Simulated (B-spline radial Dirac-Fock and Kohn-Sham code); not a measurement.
**Magnetic form factor of the 4d shell of Lr⁶⁴⁺**

System: Lr⁶⁴⁺ in the configuration 1s2 2s2 2p6 3s2 3p6 3d10 4s2 4p6 4d3.

Input file task.json (cfg lists n, l and occupation; rrms is the nuclear radius in fm):

```json
{"items": [{
  "Z": 103,
  "q": 64,
  "cfg": [[1, 0, 2], [2, 0, 2], [2, 1, 6], [3, 0, 2], [3, 1, 6], [3, 2, 10], [4, 0, 2], [4, 1, 6], [4, 2, 3]],
  "A": 266,
  "rrms": 5.9465,
  "do": ["scatter"],
  "s": [0.0, 0.05, 0.1, 0.15, 0.2, 0.25, 0.3, 0.35, 0.4, 0.45, 0.5, 0.6, 0.7, 0.8, 0.9, 1.0, 1.1, 1.2, 1.4, 1.6, 1.8, 2.0, 2.5, 3.0, 3.5, 4.0, 5.0, 6.0],
  "pz": [0, 0.1, 0.15, 0.21, 0.31, 0.46, 0.68, 0.99, 1.4, 2.1, 3.1, 4.6, 6.7, 9.8, 14.0, 21.0, 31.0, 45.0, 66.0, 97.0, 140.0],
  "hv_scatter": [5000, 8047.8, 10000, 17479.3, 30000, 50000, 200000, 1000000]
}]}
```

Command: `python xray_run.py task.json out`

Level of theory: relativistic Hartree-Fock (Dirac-Fock) wave functions, averaged over the configuration; a radial B-spline solver. ⟨j_K⟩ is the integral of the 4d radial density with the spherical Bessel function j_K(4πsr), s = sin θ/λ.

| s (Å⁻¹) | ⟨j0⟩ | ⟨j2⟩ | ⟨j4⟩ |
| --- | --- | --- | --- |
| 0 | 1.0000 | 0.0000 | 0.0000 |
| 0.05 | 0.9986 | 0.0006 | 0.0000 |
| 0.1 | 0.9942 | 0.0023 | 0.0000 |
| 0.15 | 0.9871 | 0.0052 | 0.0000 |
| 0.2 | 0.9771 | 0.0091 | 0.0000 |
| 0.25 | 0.9645 | 0.0141 | 0.0001 |
| 0.3 | 0.9492 | 0.0201 | 0.0001 |
| 0.35 | 0.9315 | 0.0271 | 0.0003 |
| 0.4 | 0.9113 | 0.0349 | 0.0005 |
| 0.45 | 0.8889 | 0.0435 | 0.0007 |
| 0.5 | 0.8645 | 0.0527 | 0.0011 |
| 0.6 | 0.8101 | 0.0730 | 0.0022 |
| 0.7 | 0.7496 | 0.0948 | 0.0038 |
| 0.8 | 0.6847 | 0.1173 | 0.0063 |
| 0.9 | 0.6170 | 0.1397 | 0.0095 |
| 1 | 0.5481 | 0.1611 | 0.0138 |
| 1.1 | 0.4796 | 0.1808 | 0.0189 |
| 1.2 | 0.4128 | 0.1980 | 0.0251 |
| 1.4 | 0.2895 | 0.2236 | 0.0401 |
| 1.6 | 0.1856 | 0.2351 | 0.0576 |

Radial moments of the shell: ⟨r²⟩ = 0.07830, ⟨r⁴⟩ = 0.008927, ⟨r⁶⟩ = 0.001323 in powers of bohr.

Values without a named source are computed, but for edge energies of neutral atoms, which are taken from tables.
